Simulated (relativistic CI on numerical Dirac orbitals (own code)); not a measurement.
# Cn¹²⁺: sensitivity of the levels to the model

Base calculation: Dirac-Coulomb-Breit CI, KLI orbitals optimised for each configuration, QED by a radiative potential, unscaled Slater integrals.

Configurations in the expansion (outside the closed core [Xe] 4f14 5d10): 5f¹⁴6s²6p⁶, 5f¹⁴6s²6p⁵6d, 5f¹⁴6s²6p⁵6f, 5f¹³6s²6p⁶6d, 5f¹⁴6s6p⁶6d, 5f¹⁴6s²6p⁵7s, 5f¹³6s²6p⁶5g, 5f¹³6s²6p⁶7s, 5f¹⁴6s²6p⁵6g, 5f¹⁴6s²6p⁵7p, 5f¹⁴6s6p⁶6f, 5f¹³6s²6p⁶7p, 5f¹³6s²6p⁶6f, 5f¹⁴6s²6p⁵5g, 5f¹⁴6s²6p⁵7d, 5f¹⁴6s6p⁶6g, 5f¹⁴6s²6p⁵8s, 5f¹⁴6p⁶6d², 5f¹⁴6p⁵6d³, 5f¹⁴6p⁵6d²6f, 5f¹³6p⁶6d³, 5f¹⁴6p⁵6d²7s, 5f¹³6p⁶5g6d². Double excitations out of closed p, d and f shells are left out; levels of such configurations are missing from the list, as are those of other unlisted configurations, and high levels can miss mixing partners. Some configurations lack a partner that the ground configuration has and come out too high, among them 5f¹³6s²6p⁶7s, 5f¹⁴6s²6p⁵6g, 5f¹⁴6s²6p⁵7p, 5f¹³6s²6p⁶7p, 5f¹³6s²6p⁶6f.

Variants: (1) one mean potential for all configurations; (2) non-relativistic limit. Shifts of the energy above 5f¹⁴6s²6p⁶ ¹S0, in cm⁻¹, for the lowest level and the first level of each name with at least 55 % of one term (blank where a level changes its place among those of its configuration and J or its character, or is not in the variant):

| Level | Base | Δ(1) | Δ(2) |
| --- | --- | --- | --- |
| 5f¹⁴6s²6p⁶ ¹S0 | 0 | 0 | 0 |
| 5f¹⁴6s²6p⁵6d ³P°0 | 400059 | -796 | -23224 |
| 5f¹⁴6s²6p⁵6d ³P°1 | 413146 | -793 | -36311 |
| 5f¹⁴6s²6p⁵6d ³F°3 | 423520 | -790 | -36356 |
| 5f¹⁴6s²6p⁵6d ³D°2 | 427502 | -800 |  |
| 5f¹⁴6s²6p⁵6d ³F°4 | 456825 | -765 | -69661 |
| 5f¹⁴6s²6p⁵6d ³D°3 | 480246 | -791 | -68342 |
| 5f¹⁴6s²6p⁵7s ³P°2 | 625781 | -464 | +156204 |
| 5f¹⁴6s²6p⁵7s ¹P°1 | 636480 | -516 |  |
| 5f¹³6s²6p⁶6d ³P°2 | 656050 | +6276 | +206995 |
| 5f¹³6s²6p⁶6d ³P°1 | 705178 | +7116 | +157867 |
| 5f¹³6s²6p⁶6d ³H°6 | 705806 | +6982 | +167511 |
| 5f¹³6s²6p⁶6d ³H°4 | 711748 | +7134 |  |
| 5f¹³6s²6p⁶6d ³G°5 | 720369 | +6859 |  |
| 5f¹³6s²6p⁶6d ³G°3 | 727522 | +7050 | +162676 |
| 5f¹³6s²6p⁶6d ¹P°1 | 738065 | +6899 |  |
| 5f¹³6s²6p⁶6d ³P°0 | 746097 | +7869 | +116948 |
| 5f¹³6s²6p⁶6d ³D°1 | 756950 | +7696 |  |
| 5f¹⁴6s²6p⁵6d ³F°2 | 838114 | -581 |  |
| 5f¹³6s²6p⁶7s ³F°4 | 880515 | +9942 |  |
| 5f¹⁴6s²6p⁵7p ³D3 | 883712 | -198 | -1293 |
| 5f¹⁴6s²6p⁵7p ¹P1 | 884462 | -214 |  |

At this charge transitions that keep the count of f electrons are usually good to a few per cent. Levels and lines within the n = 5 or 6 shells can be off by up to 10 % or somewhat more, and those that change n by about 2 %, since core polarisation is missing. Levels that differ in their count of f electrons can be misplaced by several ten thousand cm⁻¹, since the correlation energy of f electrons is missing or only estimated; rates across such gaps can be off by orders of magnitude.

Ionisation energy from one configuration of each of the two ions, the ground ones as tabulated or assumed: base 271.723 eV.

LS names give the leading component of a level, which can be under half, so a name can repeat, a term be missing and a line seem to break the LS rules.

Cost: 3 timed runs behind this took 1.7 to 3.7 s of wall time each, on one thread of Arm Neoverse V2. The hosts were shared, so the times are rough.
